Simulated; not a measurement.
Reaction (cleavage of the Sn–B bond): `B[B]([SiH3])[SnH3]` + `N=C=O` → `O=C=[N][SnH3]` + `BB[SiH3]`

Gas-phase electronic energies from the program, PBE0-D4/def2-TZVP geometries. CBS: MP2 limit from def2 TZ/QZ plus the TZ coupled-cluster correction, frozen cores. This one scheme is used for every species. DFT in def2-TZVPP. def2 core potentials past Kr. For Sn outer-core shells are correlated without core-valence functions, which leaves a few kJ/mol of doubt a bond. One conformer a species, not always the lowest.

| level | ΔE (kJ/mol) |
| --- | --- |
| PBE-D4 | -0.4 |
| CAM-B3LYP-D4 | -31.2 |

Question: What does CCSD(T)/CBS give? (Best estimate.)

Answer: the program gave: -18.0 kJ/mol. The listed levels differ from it by 17.6, -13.2 kJ/mol.

Largest T1 diagnostic among the species: 0.018.

From r2SCAN to r2SCAN0 (25 % exact exchange), in def2-TZVPP and without D4, ΔE moves by −5.0 kJ/mol. Leaving LDA and LC-ωPBE aside and taking each functional with its dispersion term where it has one, the values, not all of them listed here, spread over 34.0 kJ/mol, from BHLYP-D4 to PBE-D4. LDA lies +16.8 kJ/mol from PBE without D4. At CCSD(T), def2-SVP lies −5.4 kJ/mol from the extrapolated value and def2-TZVPP −3.2 kJ/mol.

CCSD(T)/CBS has its own doubt, a few kJ/mol and more with outer-core shells, so smaller differences from it don't rank the levels.

Wall-clock times of runs on species here (4 to 12 atoms): PBE-D4/def2-TZVPP single point (4 runs), 1.2 to 3.6 s each; PBE0-D4/def2-TZVP vibrational analysis (4 runs), 16 s to 4 min each. They ran on 2 to 4 threads of Arm Neoverse V2 or Intel Xeon Platinum 8581C (where recorded). Some hosts were shared, and the program was a development build.
